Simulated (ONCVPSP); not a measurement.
Which change was made? (Fr, ONCV)

* Element: Fr
* Generator: ONCVPSP 4.0.1
* Type: optimised norm-conserving Vanderbilt (ONCV)
* Functional: PBE
* Relativity: fully relativistic
* Frozen core: [Xe] 4f14 5d10
* Valence charge: 9
* Reference configuration: 6s2 6p6 7s1
* Partial waves: 6s+7s: rc 2.25 bohr, ncon 3, nbas 6, qcut 4.6 1/bohr, 2 projectors; 6p: rc 3.45 bohr, ncon 4, nbas 8, qcut 3.8 1/bohr, 2 projectors, debl 0.3 Ha; d scattering state at 0.37 Ha: rc 2.85 bohr, ncon 4, nbas 9, qcut 3.5 1/bohr, 2 projectors, debl 3 Ha; f scattering state at 0.36 Ha: rc 3.25 bohr, ncon 3, nbas 6, qcut 3.1 1/bohr, 3 projectors, debl 0.3 Ha
* Local potential: polynomial inside 1.45 bohr (lpopt 5, dvloc0 4 Ha)
* Core correction: none

Open shells are filled in proportion to 2j + 1.

In the p channel the program set the typed energies aside and used -0.404, 0.250 Ha (j = l + 1/2; the other j can differ).

Cutoffs, loose and tight: the cutoffs (Ha) at which the residual kinetic energy of the hardest occupied pseudo-wave falls to 1 and 0.1 mHa per electron. They do not see the model core or the augmentation charge, which bear on the density cutoff. Test errors are all-electron minus pseudo excitation energies from the reference, over the configurations 6s2 6p6 7s0; 6s2 6p6 7s0.5; 6s2 6p6 7s0 7p1; 6s1 6p6 7s1; variants that change the core or the reference have their own tests. The largest error is taken over the tests solved by every variant that gives reliable tests at all, those not shown here included: 6s2 6p6 7s0; 6s2 6p6 7s0 7p1; 6s2 6p6 7s0.5.

The base gives: outcome: generated, projector energies reset by the program; cutoff, loose: 8.2 Ha; cutoff, tight: 9.6 Ha; bound ghosts: f7/2, f5/2; GHOST(+) flags above zero: s, p3/2, d5/2, f7/2, d3/2; largest test error (meV): +0.7.

(1) After one change the result is: outcome: failed: ERROR pspot: first pseudo wave function has node, program will stop. Which change was it?
A. scalar-relativistic
B. s: qcut 4.8; p: qcut 4; d: qcut 3.7; f: qcut 3.2
C. all radii scaled by about 1.32 (s 2.96, p 4.54, d 3.76, f 4.28 bohr); local potential polynomial inside 1.90 bohr (lpopt 5, dvloc0 4 Ha)

## Answers

(1) C. The others give: scalar-relativistic → outcome: generated, projector energies reset by the program; cutoff, loose: 8.2 Ha; cutoff, tight: 9.6 Ha; bound ghosts: f; GHOST(+) flags above zero: s, p, d, f; largest test error (meV): +0.6 | s: qcut 4.8; p: qcut 4; d: qcut 3.7; f: qcut 3.2 → outcome: failed: oncvpsp_r: lschvkbb convergence ERROR, n= 1 l= 0.

Timing: 4 timed runs behind this (2 unconverged or failed) lasted 4.6 to 11 s of wall time each, on one thread (processor not recorded).
